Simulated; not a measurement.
`C=C[SiH]([SiH3])Cl` and `F[SiH]([SiH3])Cl` differ in one atom or group.

PBE0-D4/def2-TZVP geometries, multiplicity 1. Each molecule was computed in one conformer, which needn't be the lowest.

| property | `C=C[SiH]([SiH3])Cl` |
| --- | --- |
| HOMO–LUMO gap (PBE0/def2-TZVPP) / eV | 6.77 |
| HOMO–LUMO gap (PBE/def2-TZVPP) / eV | 4.69 |
| zero-point energy (PBE0-D4/def2-TZVP) / kJ/mol | 204.8 |
| size of the dipole moment (ωB97M-V/def2-TZVPP) / D | 1.88 |
| HOMO–LUMO gap (ωB97M-V/def2-TZVPP) / eV | 10.82 |
| HOMO energy (B3LYP/def2-TZVPP) / eV | -7.64 |

**Question.** What does the change do to each property? (Best estimate.)

**Answer.** The calculation gave: 
```csv
property,`F[SiH]([SiH3])Cl`,shift
HOMO–LUMO gap (PBE0/def2-TZVPP) / eV,7.81,1.04
HOMO–LUMO gap (PBE/def2-TZVPP) / eV,5.72,1.03
zero-point energy (PBE0-D4/def2-TZVP) / kJ/mol,100.5,-104.3
size of the dipole moment (ωB97M-V/def2-TZVPP) / D,1.58,-0.30
HOMO–LUMO gap (ωB97M-V/def2-TZVPP) / eV,11.68,0.86
HOMO energy (B3LYP/def2-TZVPP) / eV,-8.20,-0.56
```

With PBE0 the HOMO falls by 0.56 eV and the LUMO rises by 0.49 eV, so the gap widens by about 1.05 eV. PBE moves the HOMO by -0.45 eV and ωB97M-V by -0.57 eV. The zero-point energy changes by -104.3 kJ/mol with -12 modes. Dipoles are sizes alone; their direction can turn.

B3LYP here is the variant with VWN-RPA as its local correlation; programs differ in this.

Positive LUMOs are unbound, so they and the gaps depend on the basis.

Wall times of runs on species here (8 to 12 atoms): PBE0-D4/def2-TZVPP single point (2 runs), 2.8 to 4.7 s each; B97M-V/def2-TZVPP single point (2 runs), 6.5 to 15 s each; PBE0-D4/def2-TZVP relaxation (2 runs), 27 to 30 s each; PBE0-D4/def2-TZVP vibrational analysis (2 runs), 2.4 min each. They ran on 2 to 4 threads of Intel Xeon Platinum 8581C (where recorded). Some hosts were shared, so the times are rough. The program was a development build.
